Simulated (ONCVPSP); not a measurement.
**Building the ONCV potential for cerium (Wu-Cohen, scalar-relativistic).**

ONCVPSP 4.0.1 was run on this input:

```
# ATOM AND REFERENCE CONFIGURATION
# atsym  z   nc   nv     iexc    psfile
  Ce 58.00   11    3  -118130      upf
#
#   n    l    f
    1    0    2.00
    2    0    2.00
    2    1    6.00
    3    0    2.00
    3    1    6.00
    3    2   10.00
    4    0    2.00
    4    1    6.00
    4    2   10.00
    5    0    2.00
    5    1    6.00
    4    3    1.00
    5    2    1.00
    6    0    2.00
#
# PSEUDOPOTENTIAL AND OPTIMIZATION
# lmax
    3
#
#   l,   rc,      ep,       ncon, nbas, qcut
    0    3.30    0.00    3    7    1.70
    1    2.85    0.25    4    8    2.30
    2    3.35    0.00    5    9    4.80
    3    1.15    0.00    4    8   13.80
#
# LOCAL POTENTIAL
# lloc, lpopt,  rc(5),   dvloc0
    3    5    1.15    0.00
#
# VANDERBILT-KLEINMAN-BYLANDER PROJECTORs
# l, nproj, debl
    0    2    3.50
    1    1    1.80
    2    2    2.70
    3    0    2.10
#
# MODEL CORE CHARGE
# icmod, fcfact, rcfact
    3    4.00    1.60
#
# LOG DERIVATIVE ANALYSIS
# epsh1, epsh2, depsh
   -2.00    5.00    0.02
#
# OUTPUT GRID
# rlmax, drl
    6.00    0.01
#
# TEST CONFIGURATIONS
# ncnf
    4
# nvcnf
#   n    l    f
    3
    4    3    1.00
    5    2    1.00
    6    0    1.00
#
    3
    4    3    1.00
    5    2    1.00
    6    0    0.00
#
    3
    4    3    1.00
    5    2    0.00
    6    0    0.00
#
    3
    4    3    1.00
    5    2    1.00
    6    0    1.50
#
```

Command:

```bash
oncvpsp.x < Ce.dat > Ce.out
```

Output (shortened: citation, most of the input echo, consistency checks and plot data are left out):

```
[... start of the log left out ...]

    Energy error per electron        Cutoff
         Ha          eV             Ha
         0.01000     0.27211        0.74
         0.00100     0.02721        1.56
         0.00010     0.00272        5.02
         0.00001     0.00027       11.23

Calculating optimized projector #   2

 for l=   0

    Fraction of norm inside rc  0.153749
    Optimizing pswf for qcut=   1.70 a_B^-1,  ecut=   1.45 Ha
    Residual kinetic energy error=  8.33D-01 Ha

    Energy error per electron        Cutoff
         Ha          eV             Ha
         0.01000     0.27211       12.88
         0.00100     0.02721       20.64
         0.00010     0.00272       38.66
         0.00001     0.00027       83.05

   Wellstate for l =  1  n =  7
     eigenvalue =   0.2500
     asymptotic potential =   0.7500
     half-point radius = 10.3600

Calculating optimized projector #   1

 for l=   1

    Fraction of norm inside rc  0.072711
    Optimizing pswf for qcut=   2.30 a_B^-1,  ecut=   2.65 Ha

optimize: ERROR ps0norm > uunorm, code will stop
```

The run stopped because the continuity conditions at rc already need more norm inside rc than the all-electron wave has, so norm conservation cannot be met.

The run took about 2.1 s on one core of a shared server CPU.
